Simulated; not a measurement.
Ligand-field states of [Ni(dmso-O)(NH3)5]2+ (C₂H₂₁N₅NiOS²⁺) at its r2SCAN-D4/def2-SVP geometry (relaxed as a triplet).

```xyz
31

Ni   -0.354    1.026    0.059
O     0.160   -0.998    0.294
S     1.059   -1.937   -0.574
C    -0.010   -3.313   -1.036
C     2.117   -2.787    0.613
H     0.597   -4.076   -1.547
H    -0.480   -3.722   -0.129
H    -0.766   -2.926   -1.733
H     1.487   -3.222    1.403
H     2.816   -2.049    1.029
H     2.684   -3.567    0.083
N    -0.996    3.061   -0.018
H    -0.248    3.753   -0.125
H    -1.498    3.361    0.824
H    -1.644    3.266   -0.786
N     1.589    1.536    0.796
H     1.647    2.327    1.445
H     2.327    1.716    0.108
H     1.921    0.728    1.331
N    -2.264    0.300   -0.560
H    -2.278   -0.683   -0.268
H    -2.486    0.283   -1.560
H    -3.090    0.723   -0.126
N    -0.988    0.748    2.082
H    -1.982    0.853    2.306
H    -0.505    1.269    2.821
H    -0.771   -0.239    2.258
N     0.375    1.128   -1.953
H    -0.333    1.025   -2.688
H     1.070    0.404   -2.168
H     0.844    2.011   -2.182
```

CASSCF(8,5) on the Ni 3d shell in def2-SVP, averaged with equal weights over 10 triplets and 15 singlets, then SC-NEVPT2; no spin–orbit coupling. The space holds no ligand orbitals and no second d shell, so covalent complexes are described poorly.

Task: Estimate the states' energies above the lowest.

Result: 
```tsv
state	CASSCF (cm⁻¹)	NEVPT2 (cm⁻¹)
triplet 1	0	0
triplet 2	7439	9979
triplet 3	7582	10201
triplet 4	8281	11192
triplet 5	13172	17365
triplet 6	13382	17616
triplet 7	13528	17814
triplet 8	28756	30018
triplet 9	29132	30468
triplet 10	29201	30534
singlet 1	18381	16800
singlet 2	18420	16876
singlet 3	25205	26273
singlet 4	25305	26433
singlet 5	25907	27328
singlet 6	29467	28657
singlet 7	32170	33004
singlet 8	32332	33227
singlet 9	32510	33484
singlet 10	37333	40411
singlet 11	37728	40960
singlet 12	38102	41161
singlet 13	38267	41365
singlet 14	38406	41538
singlet 15	71644	68851
```
The lowest NEVPT2 state is a triplet. Hardware: 2 threads of AMD EPYC 7R13 on a shared host and a share (18 GiB) of an NVIDIA H100 80GB HBM3. Wall time 3.7 min, peak host memory 2.2 GiB.
